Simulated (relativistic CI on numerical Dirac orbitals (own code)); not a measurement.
## What each ingredient does to the levels of Ds⁶⁹⁺

Base calculation: Dirac-Coulomb-Breit CI, orbitals from a KLI potential per configuration, a model potential for QED, unscaled Slater integrals.

Configuration list (outside the closed core [Ar] 3d10): 4s2 4p6 4d5, 4s2 4p6 4d4 4f, 4s2 4p5 4d6, 4s2 4p5 4d5 4f, 4s 4p6 4d6, 4s 4p6 4d5 4f, 4s2 4p6 4d3 4f 5s, 4s2 4p6 4d4 5s, 4s2 4p6 4d4 5p, 4s2 4p6 4d4 5d, 4s2 4p5 4d5 5s, 4s2 4p6 4d4 5f, 4s2 4p6 4d3 5s 5p, 4s2 4p6 4d4 5g, 4s 4p6 4d4 4f 5s, 4p6 4d6 4f, 4s2 4p6 4d4 6s, 4p6 4d7, 4p5 4d8, 4p5 4d7 4f, 4s2 4p6 4d3 5s2, 4s2 4p6 4d2 4f 5s2, 4s2 4p5 4d3 4f 5s2, 4s 4p6 4d3 4f 5s2. Double excitations out of closed p, d and f shells are left out; levels of such configurations are missing from the list, as are those of other unlisted configurations, and high levels can miss mixing partners. These lack a partner that the ground configuration has and come out too high: 4s2 4p5 4d5 5s.

Variants: (1) QED terms removed. Shifts of the energy above 4s2 4p6 4d5 2D_5/2, in cm⁻¹, for the lowest level and the first level of each name with at least 55 % of one term (blank where a level changes its place among those of its configuration and J or its character, or is not in the variant):

```json
{"Level": "4s2 4p6 4d5 2D_5/2", "Base": "0", "Δ(1)": "0"}
{"Level": "4s2 4p6 4d5 2D_3/2", "Base": "1347654", "Δ(1)": "-2080"}
{"Level": "4s2 4p6 4d5 4G_9/2", "Base": "2268062", "Δ(1)": "-4135"}
{"Level": "4s2 4p6 4d5 2I_13/2", "Base": "2286984", "Δ(1)": "-4137"}
{"Level": "4s2 4p6 4d5 4D_1/2", "Base": "2299539", "Δ(1)": "-4135"}
{"Level": "4s2 4p6 4d5 2G_7/2", "Base": "2358284", "Δ(1)": "-4130"}
{"Level": "4s2 4p6 4d5 4F_5/2", "Base": "2374183", "Δ(1)": "-4138"}
{"Level": "4s2 4p6 4d5 2P_3/2", "Base": "2546893", "Δ(1)": "-4121"}
```

At this charge energies of transitions that change n are usually good to better than 1 %, and those within a shell (Δn = 0) to a few per cent.

Ionisation energy from the two ground configurations alone: base 5056.21 eV. The NIST ASD value (theoretical) is 5060 eV.

LS names give the leading component of a level, which can be under half, so a name can repeat, a term be missing and a line seem to break the LS rules.

Time and hardware: of two timed runs behind this, the shorter took 13 s of wall time and the longer 15 s, on one thread of Arm Neoverse V2. The hosts were shared, so the times are rough.
